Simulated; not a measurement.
A set of 12 reactions (ligand exchange), with CCSD(T)/CBS values in kJ/mol:

| reaction | ΔE |
| --- | --- |
| `[CH3][GeH]([NH2])[Cl]` + CH₃OH → `C[O][GeH]([NH2])[Cl]` + CH₄ | -42.5 |
| `C[SiH](O)CF` + `O[SiH](O)O` → `C[SiH](O)O[SiH](O)O` + `CF` | -154.3 |
| `[SiH3]C1(Cl)[SiH2][SiH2]1` + `[CH3][AlH][SiH2]S` → `[CH3][AlH][SiH2]S[SiH3]` + `ClC1[SiH2][SiH2]1` | -61.4 |
| `[OH][Hf]([F])([Cl])[Cl]` + CH₃NH₂ → `C[NH][Hf]([OH])([Cl])[Cl]` + H–F | 97.7 |
| `N[Si@H](F)O[Si@@H](N)O` + `[OH][SnH3]` → `N[SiH](F)[O][SnH3]` + `N[SiH](O)O` | -4.8 |
| `[CH3][Nb](=[NH])([NH2])[F]` + H–F → `[NH]=[Nb]([NH2])([F])[F]` + CH₄ | -178.4 |
| `O=C[SiH](F)[SiH3]` + `O[SiH3]` → `F[SiH]([SiH3])O[SiH3]` + `C=O` | -143.7 |
| `BN[SiH]([SiH3])S` + CH₃OH → `CO[SiH]([SiH3])S` + `BN` | -51.4 |
| `N[BH][GeH]([OH])[F]` + H–F → `[OH][GeH]([F])[F]` + `BN` | -64.6 |
| `[NH2][GeH2][CH]=O` + H₂Se → `O=[CH][GeH2][SeH]` + NH₃ | -62.4 |
| `[F][GeH2][NH][GeH3]` + `O=C[SeH]` → `O=C[Se][GeH3]` + `[NH2][GeH2][F]` | -59.5 |
| `C=[CH][GeH2][SiH3]` + H₂S → `[SiH3][GeH2][SH]` + `C=C` | -55.2 |

Computed with an electronic-structure code on PBE0-D4/def2-TZVP structures; ΔE is electronic, products minus reactants. CBS: MP2 limit from def2 TZ/QZ plus the TZ coupled-cluster correction, frozen cores. This one scheme is used for every species. Functionals use def2-TZVPP. B3LYP here is the variant with VWN-RPA as its local correlation; programs differ in this. Elements past krypton have def2 core potentials. For Ge, Hf, Nb, Se, Sn outer-core shells are correlated without core-valence functions, which leaves a few kJ/mol of doubt a bond. Scalar relativity is left out up to krypton. Each species was taken in one conformer, which may not be the lowest. Close contacts that the SMILES don't draw, and that count in the energies: H···Si 1.61 Å in `[SiH3]C1(Cl)[SiH2][SiH2]1`; H···Al 1.98 Å in `[CH3][AlH][SiH2]S[SiH3]`; H···Si 1.61 Å in `ClC1[SiH2][SiH2]1`.

Give the mean, mean absolute and largest difference (level minus CCSD(T)/CBS, kJ/mol) for: PBE-D4, r2SCAN-D4, PBE0-D4, B2PLYP, PBE, r2SCAN, PBE0, B3LYP, CCSD/def2-TZVPP, HF/def2-QZVPP, MP2/def2-QZVPP, SCS-MP2/def2-QZVPP, HF/CBS(def2), MP2/CBS(def2). (An estimate is asked.)

Computed: 
| level | mean | mean absolute | largest |
| --- | --- | --- | --- |
| PBE-D4 | 1.1 | 7.8 | 19.9 |
| r2SCAN-D4 | -3.4 | 7.3 | -22.4 |
| PBE0-D4 | -0.2 | 5.5 | 9.8 |
| B2PLYP | -2.5 | 5.8 | -18.9 |
| PBE | 1.6 | 9.0 | 23.1 |
| r2SCAN | -3.3 | 7.9 | -23.6 |
| PBE0 | 0.2 | 6.9 | 12.8 |
| B3LYP | -1.6 | 8.1 | -24.8 |
| CCSD/def2-TZVPP | -0.6 | 3.9 | -11.7 |
| HF/def2-QZVPP | -6.5 | 17.0 | -46.6 |
| MP2/def2-QZVPP | -2.2 | 2.3 | -6.4 |
| SCS-MP2/def2-QZVPP | -2.2 | 4.1 | -14.2 |
| HF/CBS(def2) | -6.6 | 17.2 | -47.0 |
| MP2/CBS(def2) | -1.9 | 2.2 | -5.5 |

The largest T1 diagnostic in the set is 0.020, for `[NH]=[Nb]([NH2])([F])[F]` (customary mark 0.02).

CCSD(T)/CBS is a level of theory with its own doubt, and the functionals carry their triple-zeta basis error, so these figures describe this set and don't rank the functionals.

Wall-clock times of runs on species here (2 to 15 atoms): PBE-D4/def2-TZVPP single point (43 runs), 0.2 to 14 s each on 2 to 4 threads, plus one NVIDIA H100 GPU for 3 of the runs; PBE0-D4/def2-TZVPP single point (43 runs), 0.15 to 14 s each on 2 to 4 threads, plus one NVIDIA H100 GPU for 3 of the runs; CCSD(T)/def2-QZVPP single point (14 runs), 0.75 s to 1.9 min each on 2 to 4 threads, plus one NVIDIA H100 GPU for 4 of the runs; CCSD(T)/def2-TZVPP single point (43 runs), 0.25 s to 14 min each on 2 to 4 threads, plus one NVIDIA H100 GPU for 10 of the runs; PBE0-D4/def2-TZVP relaxation (43 runs), 0.6 s to 4.1 min each on 2 to 4 threads, plus one NVIDIA H100 GPU for 6 of the runs; PBE0-D4/def2-TZVP vibrational analysis (30 runs), 1.2 s to 10 min each on 2 to 4 threads, plus one NVIDIA H100 GPU for 2 of the runs. They ran on various AMD EPYC, Arm Neoverse and Intel Xeon processors (where recorded). Some hosts and some GPUs were shared, so the times are rough. The program was a development build.
